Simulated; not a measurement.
The numbers below are computed, except where a source is named.
Species: Cr14+. Configuration: [Ne]. Level of theory: scalar-relativistic Kohn-Sham, BLYP, spin-polarised, spherical densities, finite nucleus; Fermi nuclear charge, rms radius 3.6452 fm (a radial shooting solver on a logarithmic mesh with Libxc functionals).

Normalised radial functions P(r) = r R(r), r in bohr:

```
   r/bohr * 1s, o 2s, + 2p (the largest magnitude, 3.57, reaches the edge; | marks zero, & curves that meet)
  0.00414                             + o    *
 0.005056                             + o     *
 0.006127                             +  o      *
 0.007483                             +  o       *
 0.009067                             +   o        *
  0.01107                             +    o         *
  0.01342                             |+   o           *
  0.01626                             |+    o             *
  0.01986                             |+    o               *
  0.02406                             |+     o                *
  0.02939                             | +    o                  *
  0.03561                             |  +   o                   *
  0.04315                             |   +  o                   *
   0.0527                             |    +o                   *
  0.06386                             |   o +                 *
  0.07799                             |o      +            *
   0.0945                           o |         +       *
   0.1145                        o    |           +*
   0.1399                    o        |        *   +
   0.1695                 o           |     *       +
    0.207               o             |  *           +
   0.2508              o              |*            +
   0.3063               o             *           +
   0.3712                  o          *        +
   0.4497                     o       *      +
   0.5493                        o    *   +
   0.6656                           o * +
   0.8129                            o*+
    0.985                             &
```

1s: eigenvalue -6317.9 eV, 0 radial nodes, <r> = 0.0635 bohr, 90 % of the charge inside 0.113 bohr. 2s: eigenvalue -1074.8 eV, 1 radial node at r = 0.0856 bohr, <r> = 0.288 bohr, 90 % of the charge inside 0.446 bohr. 2p: eigenvalue -972.54 eV, 0 radial nodes, <r> = 0.254 bohr, 90 % of the charge inside 0.416 bohr.

Cost: the run behind this took 0.1 s (wall time) on one thread (processor not recorded).
